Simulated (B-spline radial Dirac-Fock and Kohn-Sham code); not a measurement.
These are calculated numbers from a radial atomic solver; the model is the Dirac equation of a negative muon with reduced mass in the field of a spherical finite nucleus, with the Uehling potential to all orders; nuclear polarisation, deformation, hyperfine structure, self-energy, higher-order vacuum polarisation, relativistic recoil and electron screening are left out. The nuclear charge is a Fermi distribution (skin thickness 2.3 fm).

Q: A muonic atom of atomic mass 270.13 u emits these computed lines: 2p3/2 → 1s1/2 7368 keV, 3d5/2 → 2p3/2 3872 keV, 4f7/2 → 3d5/2 1606 keV, 5g9/2 → 4f7/2 740.2 keV. Which element is it, and what rms charge radius was used?

A: Bohrium (Z = 107, nuclide ²⁷⁰Bh); the high transitions hardly feel the nucleus and fix Z. The 2p → 1s line lies 23880 keV below the value for a point nucleus without QED, which for this nuclear model gives a radius near 5.97 fm (5.9733 fm was used).
